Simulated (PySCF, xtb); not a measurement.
B(Cl)(NHMe)(OMe) (C2H7BClNO), SMILES CNB(Cl)OC. The values are those of a single conformer.

Harmonic wavenumbers (cm⁻¹) from GFN2-xTB run with xtb 6.7.1 at its own minimum, in rising order: 113, 131, 140, 164, 183, 206, 352, 449, 468, 565, 608, 956, 1047, 1100, 1116, 1124, 1148, 1195, 1276, 1404, 1407, 1452, 1475, 1476, 1478, 1493, 2932, 2943, 2953, 2972, 3002, 3044, 3457.

Problem. What does PySCF 2.14.0 with PBE-D3(BJ)/def2-SVP give at its own minimum? (The exact figures need the calculation; the answer reports its results.)

Solution. 105, 125, 132, 184, 188, 228, 364, 476, 505, 583, 622, 1003, 1047, 1107, 1120, 1132, 1157, 1256, 1289, 1395, 1412, 1421, 1423, 1426, 1437, 1535, 2915, 2943, 2984, 3004, 3057, 3086, 3522. Paired by order, the mean absolute difference is 24 cm⁻¹ and the zero-point energies are 62.7 and 63.2 kcal/mol.
